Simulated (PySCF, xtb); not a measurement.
Si(F)2(Me)2 (C2H6F2Si), SMILES C[Si](C)(F)F.

GFN2-xTB (xtb) at its own geometry gives an orbital gap of 7.21 eV and a dipole moment of 2.97 D.

The structure is a stationary point at ωB97X-D3(BJ)/def2-SVP.

Task: What does r2SCAN/def2-TZVP (PySCF) give? (Estimate from the structure and the level; the computed values follow.)

Result: gap 8.83 eV (levels -7.94 and 0.89 eV), dipole 2.47 D.
